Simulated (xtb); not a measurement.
xtb input (GFN2-xTB):

```bash
xtb mol.xyz --gfn 2 --sp --chrg -1 --uhf 0
```
mol.xyz:
```
13

C     -2.12477353     0.72416843     0.34069924
C     -0.87312851    -0.05030134    -0.02551556
C      0.27149085     0.08131416     0.97883508
C      1.63644587    -0.20901108     0.39466978
Cl     2.04733866     1.42714919    -0.62413567
Cl    -1.35772038    -1.82082242    -0.25003808
H     -1.88027002     1.78909478     0.37696025
H     -2.92118613     0.56984701    -0.38934388
H     -2.49334869     0.42485607     1.32479228
H     -0.50849688     0.23583798    -1.00884687
H      0.10304407    -0.63264981     1.79619893
H      0.15459147     1.09331469     1.42055666
H      2.36194704    -0.06487666     1.20850526
```

End of the output:

```
         :::::::::::::::::::::::::::::::::::::::::::::::::::::
         ::                     SUMMARY                     ::
         :::::::::::::::::::::::::::::::::::::::::::::::::::::
         :: total energy             -21.385177754703 Eh    ::
         :: gradient norm              0.035068487711 Eh/a0 ::
         :: HOMO-LUMO gap              2.343669196052 eV    ::
         ::.................................................::
         :: SCC energy               -21.544079036432 Eh    ::
         :: -> isotropic ES            0.122678457730 Eh    ::
         :: -> anisotropic ES         -0.003133107110 Eh    ::
         :: -> anisotropic XC          0.002245323149 Eh    ::
         :: -> dispersion             -0.010295411497 Eh    ::
         :: repulsion energy           0.158901281729 Eh    ::
         :: add. restraining           0.000000000000 Eh    ::
         :: total charge              -1.000000000000 e     ::
         :::::::::::::::::::::::::::::::::::::::::::::::::::::

           -------------------------------------------------
          |                Property Printout                |
           -------------------------------------------------

    * Orbital Energies and Occupations

         #    Occupation            Energy/Eh            Energy/eV
      -------------------------------------------------------------
         1        2.0000           -0.9146146             -24.8879
       ...           ...                  ...                  ...
         7        2.0000           -0.3842217             -10.4552
         8        2.0000           -0.3614914              -9.8367
         9        2.0000           -0.3491628              -9.5012
        10        2.0000           -0.3380712              -9.1994
        11        2.0000           -0.3191551              -8.6847
        12        2.0000           -0.3050791              -8.3016
        13        2.0000           -0.2791564              -7.5962
        14        2.0000           -0.2738384              -7.4515
        15        2.0000           -0.2572089              -6.9990
        16        2.0000           -0.2416478              -6.5756
        17        2.0000           -0.2181758              -5.9369
        18        2.0000           -0.2097370              -5.7072
        19        2.0000           -0.1265302              -3.4431 (HOMO)
        20                         -0.0404019              -1.0994 (LUMO)
        21                          0.0243176               0.6617
        22                          0.1632132               4.4413
        23                          0.1649930               4.4897
        24                          0.1701235               4.6293
        25                          0.1709764               4.6525
        26                          0.2130718               5.7980
        27                          0.2351801               6.3996
        28                          0.2513827               6.8405
        29                          0.2523595               6.8671
        30                          0.2529463               6.8830
       ...                                ...                  ...
        41                          0.4336859              11.8012
      -------------------------------------------------------------
                  HL-Gap            0.0861283 Eh            2.3437 eV
             Fermi-level           -0.0834660 Eh           -2.2712 eV

     #   Z          covCN         q      C6AA      α(0)
     1   6 C        3.779    -0.091    22.258     6.721
     2   6 C        3.757     0.081    19.284     6.261
     3   6 C        3.835    -0.010    20.733     6.478
     4   6 C        2.746    -0.200    33.254     9.442
     5  17 Cl       0.868    -0.533   116.905    16.541
     6  17 Cl       0.923    -0.290   108.397    15.928
     7   1 H        0.924     0.034     2.526     2.486
     8   1 H        0.924     0.028     2.612     2.527
     9   1 H        0.924     0.030     2.588     2.516
    10   1 H        0.925     0.058     2.220     2.330
    11   1 H        0.923    -0.014     3.315     2.847
    12   1 H        0.922    -0.020     3.429     2.896
    13   1 H        0.923    -0.074     4.734     3.403

 Mol. C6AA /au·bohr⁶  :       2782.992411
 Mol. C8AA /au·bohr⁸  :      80418.690473
 Mol. α(0) /au        :         80.376292

Wiberg/Mayer (AO) data.
largest (>0.10) Wiberg bond orders for each atom

 ---------------------------------------------------------------------------
     #   Z sym  total        # sym  WBO       # sym  WBO       # sym  WBO
 ---------------------------------------------------------------------------
     1   6 C    3.999 --     2 C    1.022     9 H    0.987     8 H    0.986
                             7 H    0.979
     2   6 C    3.899 --     1 C    1.022     3 C    0.993    10 H    0.971
                             6 Cl   0.878
     3   6 C    3.958 --     4 C    1.018     2 C    0.993    11 H    0.966
                            12 H    0.948
     4   6 C    2.763 --     3 C    1.018    13 H    0.977     5 Cl   0.719
     5  17 Cl   0.745 --     4 C    0.719
     6  17 Cl   0.943 --     2 C    0.878
     7   1 H    0.999 --     1 C    0.979
     8   1 H    0.999 --     1 C    0.986
     9   1 H    0.999 --     1 C    0.987
    10   1 H    0.997 --     2 C    0.971
    11   1 H    1.000 --     3 C    0.966
    12   1 H    1.000 --     3 C    0.948
    13   1 H    0.994 --     4 C    0.977
 ---------------------------------------------------------------------------

Topologies differ in total number of bonds
Writing topology from bond orders to xtbtopo.mol

molecular dipole:
                 x           y           z       tot (Debye)
 q only:       -2.523      -0.314       0.232
   full:       -2.528       0.151       0.757       6.718
molecular quadrupole (traceless):
                xx          xy          yy          xz          yz          zz
 q only:       -8.306     -12.069      -0.276       1.279       1.857       8.582
  q+dip:       -9.442     -13.327      -2.941       3.141       2.707      12.383
   full:       -9.642     -12.927      -1.959       3.154       2.124      11.601
Note: The following floating-point exceptions are signalling: IEEE_UNDERFLOW_FLAG IEEE_DENORMAL
normal termination of xtb

           -------------------------------------------------
          | TOTAL ENERGY              -21.385177754703 Eh   |
          | GRADIENT NORM               0.035068487711 Eh/α |
          | HOMO-LUMO GAP               2.343669196052 eV   |
           -------------------------------------------------

------------------------------------------------------------------------
------------------------------------------------------------------------
 total:
 SCF:
```

It need not be the lowest isomer of its formula. Whether it binds its extra electron was not tested at this geometry.
